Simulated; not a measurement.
Effect of the nuclear size on neutral oganesson, [Rn] 5f14 6d10 7s2 7p6. Method: Dirac Kohn-Sham, exchange-only LDA, spin-unpolarised, spherical densities, finite nucleus; Fermi nuclear charge, rms radius 6.14 fm; computed with a radial shooting solver on a logarithmic mesh with Libxc functionals. The rms radius is varied about that value; shifts are against it.

rms radius (fm)  total energy shift (eV)  density at nucleus (e/bohr^3)  1s1/2 shift (meV)  2s1/2 shift (meV)  6s1/2 shift (meV)  6p1/2 shift (meV)  7s1/2 shift (meV)  7p1/2 shift (meV)  7p3/2 shift (meV)
5.3622                             -1190                      7.016e+07            -409000             -94100               -548               -106              -95.1              -12.8               3.29
5.6198                              -794                      6.671e+07            -272000             -62600               -364              -70.9              -63.3              -8.53               2.19
6.1352                                 0                      6.072e+07              0.000              0.000              0.000              0.000              0.000              0.000              0.000
6.5892                               696                      5.624e+07             239000              54800                319               62.4               55.3               7.51              -1.93
7.2825                              1750                      5.051e+07             601000             138000                801                158                139               19.0              -4.87

Slopes of the eigenvalues against <r^2> in GHz/fm^2, as finite differences over the two radii next to the reference (eigenvalue slopes, not the field-shift constants of lines): 1s1/2 1.04e+07, 2s1/2 2400000, 6s1/2 14000, 6p1/2 2720, 7s1/2 2420, 7p1/2 328, 7p3/2 -84.3.

Cost: 5 timed runs behind this took 0.17 to 0.18 s of wall time each (median 0.18 s), on one thread (processor not recorded).
